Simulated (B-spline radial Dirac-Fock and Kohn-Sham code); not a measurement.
These are calculated numbers from a B-spline atomic structure program; the model is Dirac-Fock ΔSCF + Breit + QED. Correlation and solid-state effects are left out.

**Question.** Identify the element and charge state from the binding energies below (tabulated ground configuration; the least bound level is included).

```tsv
level	binding energy (eV)
1s	183269.7
2s	41593.0
2p3/2	31329.4
3s	15073.8
3p3/2	12273.4
3d3/2	11608.0
4s	7435.9
```

**Answer.** Mt⁷⁹⁺: Z = 109 with 30 electrons, [Ar] 3d10 4s2. The hydrogen-like estimate √(E/Ry) = 116.1 for the K level lies 7.1 above Z (screening lowers it, relativity raises it); the outermost level, at 7435.9 eV, points to the charge.

**Question.** Identify the element and charge state from the binding energies below (tabulated ground configuration; the least bound level is included).

```
level  binding energy (eV)
2p1/2              23517.6
3p1/2               6774.2
3d5/2               4995.2
   4s               2713.0
4p3/2               2264.3
4d5/2               1937.0
   4f               1574.6
```

**Answer.** Pu³⁶⁺: Z = 94 with 58 electrons, [Kr] 4d10 4f12.

**Question.** Identify the element and charge state from the binding energies below (tabulated ground configuration; the least bound level is included).

```tsv
level	binding energy (eV)
L2	24786.7
M2	6564.3
M3	5401.4
M5	4546.2
N1	2164.8
N5	1311.3
O5	497.7
```

**Answer.** Bk¹⁹⁺: Z = 97 with 78 electrons, [Xe] 4f14 5d10.

**Question.** Identify the element and charge state from the binding energies below (tabulated ground configuration; the least bound level is included).

| level | binding energy (eV) |
| --- | --- |
| 3p1/2 | 1062.1 |
| 3p3/2 | 1019.0 |
| 3d3/2 | 795.6 |
| 3d5/2 | 787.1 |
| 4p1/2 | 362.5 |
| 4p3/2 | 353.0 |
| 4d | 281.5 |

**Answer.** Sn¹³⁺: Z = 50 with 37 electrons, [Kr] 4d1.
